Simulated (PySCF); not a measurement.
Isomers of C6H10N2SSi, one GFN2-xTB conformer each. Single-point energies are computed at PBE0/pcSseg-1 (PySCF, gas phase, no added dispersion term), electronic only.

Task: Rank them by PBE0/pcSseg-1 energy, lowest first (kcal/mol).
A. `[CH2:1]=[CH:2][CH2:3][c:4]1[cH:5][c:6]([S:7][SiH3:8])[n:9][nH:10]1` with C1–C2–C3–C4 117°, C2–C3–C4–C5 119°, C5–C6–S7–Si8 -179°
B. `[NH2:1][CH2:2][c:3]1[cH:4][cH:5][cH:6][n:7][c:8]1[S:9][SiH3:10]` with H–N1–C2–C3 -66° and 175°, N1–C2–C3–C4 -22°, N7–C8–S9–Si10 0°
C. `[CH3:1][c:2]1[cH:3][cH:4][c:5]([NH2:6])[c:7]([S:8][SiH3:9])[n:10]1` with C5–C7–S8–Si9 179°
D. `[CH2:1]=[CH:2][c:3]1[cH:4][c:5]([S:6][CH2:7][SiH3:8])[n:9][nH:10]1` with C1–C2–C3–C4 -179°, C4–C5–S6–C7 177°, C5–S6–C7–Si8 -76°
E. `[CH2:1]=[CH:2][c:3]1[cH:4][c:5]([S:6][SiH2:7][CH3:8])[n:9][nH:10]1` with C1–C2–C3–C4 178°, C4–C5–S6–Si7 -179°, C5–S6–Si7–C8 179°
F. `[CH2:1]=[CH:2][c:3]1[cH:4][c:5]([S:6][SiH3:7])[n:8][n:9]1[CH3:10]` with C1–C2–C3–C4 0°, C4–C5–S6–Si7 180°

Result: C (0.0), B (9.0), E (18.2), F (30.6), A (30.8), D (44.0).

As drawn, the highest has an N–N linkage, an Si–C bond and a C=C bond outside aromatic rings, which the lowest lacks. Neighbours under 2.5 kcal/mol apart (C=Cc1cc(S[SiH3])nn1C and C=CCc1cc(S[SiH3])n[nH]1) can change places with a better method, another conformer or zero-point energy. GFN2-xTB itself gives, in the same order: 0.0, 15.1, 36.2, 24.0, 32.3, 57.4. Both levels put the same isomer lowest; measured from each level's own lowest isomer, the values differ by up to 18.0 kcal/mol (C=Cc1cc(S[SiH2]C)n[nH]1: 36.2 against 18.2).

Task: Which frontier levels, dipoles and rotational constants go with these structures?

Result: 
```json
{"SMILES": "Cc1ccc(N)c(S[SiH3])n1", "HOMO (eV, PBE0/pcSseg-1)": "-5.92", "LUMO (eV)": "-0.98", "dipole (D)": "4.40", "A, B, C (MHz)": "1224, 1080, 580.5"}
{"SMILES": "NCc1cccnc1S[SiH3]", "HOMO (eV, PBE0/pcSseg-1)": "-6.57", "LUMO (eV)": "-1.16", "dipole (D)": "3.43", "A, B, C (MHz)": "1627, 778.0, 536.0"}
{"SMILES": "C=Cc1cc(S[SiH2]C)n[nH]1", "HOMO (eV, PBE0/pcSseg-1)": "-6.24", "LUMO (eV)": "-1.17", "dipole (D)": "2.63", "A, B, C (MHz)": "3693, 435.0, 391.9"}
{"SMILES": "C=Cc1cc(S[SiH3])nn1C", "HOMO (eV, PBE0/pcSseg-1)": "-6.19", "LUMO (eV)": "-1.17", "dipole (D)": "4.10", "A, B, C (MHz)": "2142, 585.0, 463.4"}
{"SMILES": "C=CCc1cc(S[SiH3])n[nH]1", "HOMO (eV, PBE0/pcSseg-1)": "-6.26", "LUMO (eV)": "-0.21", "dipole (D)": "4.00", "A, B, C (MHz)": "2906, 445.2, 401.2"}
{"SMILES": "C=Cc1cc(SC[SiH3])n[nH]1", "HOMO (eV, PBE0/pcSseg-1)": "-5.99", "LUMO (eV)": "-1.15", "dipole (D)": "2.57", "A, B, C (MHz)": "2372, 488.3, 430.9"}
```

Timing: 6 timed runs behind this (PBE0/pcSseg-1 NMR shielding; inputs of 20 atoms) needed 89 s to 2.2 min of wall time each (median 1.9 min), on one thread of Arm Neoverse N1 or Intel Xeon at 2.5 GHz. The hosts were shared with other jobs.
